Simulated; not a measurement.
Consider the substitution at a C–Si bond: `C[Si](C)(C)[AlH2]` + `C[O][GeH]([OH])[OH]` → `C[O][GeH]([OH])[O]C` + `C[SiH](C)[AlH2]`.

Gas-phase electronic energies from the program, PBE0-D4/def2-TZVP geometries. CCSD(T)/CBS is the MP2 limit (def2-TZVPP, def2-QZVPP) plus CCSD(T) − MP2 in def2-TZVPP, frozen cores. Functionals use def2-TZVPP. B3LYP here is the variant with VWN-RPA as its local correlation; programs differ in this. For Ge outer-core shells are correlated without core-valence functions, which leaves a few kJ/mol of doubt a bond. Scalar relativity is left out up to krypton. One conformer a species, not always the lowest.

```
             level  ΔE (kJ/mol)  difference from CCSD(T)/CBS
            PBE-D4         92.2                         -2.9
         r2SCAN-D4         93.9                         -1.2
          B3LYP-D4         87.7                         -7.4
           ωB97X-V         87.6                         -7.5
            B2PLYP         90.0                         -5.1
               PBE         90.9                         -4.2
            r2SCAN         93.6                         -1.5
             B3LYP         85.6                         -9.5
     HF/def2-TZVPP         78.5                        -16.6
   CCSD/def2-TZVPP         90.3                         -4.8
CCSD(T)/def2-TZVPP         91.4                         -3.7
     HF/def2-QZVPP         78.5                        -16.6
    MP2/def2-QZVPP        101.8                          6.7
SCS-MP2/def2-QZVPP         93.9                         -1.2
      HF/CBS(def2)         78.5                        -16.6
     MP2/CBS(def2)        103.4                          8.3
       CCSD(T)/CBS         95.1                            0
```

Largest T1 diagnostic among the species: 0.012.

In def2-TZVPP, CCSD(T) changes the Hartree–Fock value by +12.9 kJ/mol (the triples alone add +1.1 kJ/mol) and MP2 changes it by +21.2 kJ/mol.

CCSD(T)/CBS has its own doubt, a few kJ/mol and more with outer-core shells, so smaller differences from it don't rank the levels.

Wall-clock times of runs on species here (11 to 16 atoms): PBE-D4/def2-TZVPP single point (4 runs), 2.6 to 4.4 s each on 2 to 4 threads, plus one NVIDIA H100 GPU for one of the runs; B3LYP-D4/def2-TZVPP single point (4 runs), 2.5 to 9.5 s each on 2 to 4 threads, plus one NVIDIA H100 GPU for one of the runs; MP2/def2-QZVPP single point (4 runs), 4.6 to 55 s each on 2 to 4 threads, plus one NVIDIA H100 GPU for one of the runs; CCSD(T)/def2-TZVPP single point (4 runs), 7.5 s to 26 min each on 2 to 4 threads, plus one NVIDIA H100 GPU for one of the runs. They ran on various AMD EPYC and Arm Neoverse processors. The hosts and some GPUs were shared, and the program was a development build.
